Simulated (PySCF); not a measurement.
Molecule: SMILES C(/C=C/N(C)C)=O, C₅H₉NO.

Geometry:
```tsv
atom	x (Å)	y (Å)	z (Å)
C1	-1.053	1.168	-0.108
N2	-0.487	-0.156	-0.110
C3	-1.388	-1.280	-0.082
C4	0.837	-0.322	0.061
C5	1.791	0.641	0.216
C6	3.177	0.226	0.354
O7	3.578	-0.922	0.338
H8	-1.019	1.630	0.895
H9	-0.501	1.822	-0.802
H10	-2.100	1.123	-0.436
H11	-2.100	-1.234	-0.923
H12	-0.816	-2.213	-0.169
H13	-1.969	-1.321	0.857
H14	1.190	-1.360	0.067
H15	1.559	1.707	0.252
H16	3.902	1.070	0.488
```

Geometry PBE0-D3(BJ)/def2-SVP throughout; GIAO in PySCF 2.14, gas phase, one conformer, non-relativistic; equivalent atoms averaged; basis pcSseg-1.

Question: How do the shifts δ (against TMS, NH3, H2O at the same level) depend on the functional? (a selection of nuclei; ppm; last column core-seconds on shared hosts with different chips, so compare them loosely; the GGAs took longer than the global hybrids here, which isn't the general rule, and the cause wasn't traced)

Answer: 
```tsv
functional	kind	C6	C4	C5	C1/C3	N2	O7	H16	H14	H15	core-s
HF	Hartree–Fock	192.3	166.5	93.6	37.3	70.1	535.3	8.82	8.09	4.59	11
LDA	LDA	188.5	152.9	107.1	42.0	116.2	583.3	9.46	7.30	4.78	24
PBE	GGA	180.6	147.4	101.8	41.6	108.9	559.4	9.36	7.25	4.65	29
KT2	GGA	170.4	141.0	95.2	41.3	101.5	513.6	9.02	7.23	4.47	28
KT3	GGA	168.2	138.9	94.1	40.6	99.7	511.8	9.03	7.17	4.48	29
B3LYP	global hybrid	185.8	154.2	101.8	41.2	102.5	564.9	9.17	7.43	4.60	16
PBE0	global hybrid	186.0	154.1	100.8	40.7	97.8	561.8	9.20	7.49	4.71	17
B97-2	global hybrid	181.8	150.8	98.5	40.5	95.9	543.3	9.14	7.44	4.66	16
BHandHLYP	global hybrid	190.5	160.7	99.8	39.9	90.3	562.3	8.99	7.69	4.62	16
wB97X-D	range-separated hybrid	188.8	157.4	99.7	40.9	90.9	557.9	9.17	7.58	4.69	34
```

Question: Which nucleus among those listed moves most, in ppm?

Answer: O7 (aldehyde oxygen): from 511.8 ppm with KT3 to 583.3 ppm with LDA. The smallest spread is 0.31 ppm, at H15. Proton shifts span only some 12 ppm, so a few tenths of a ppm matter as much there as several ppm in carbon.
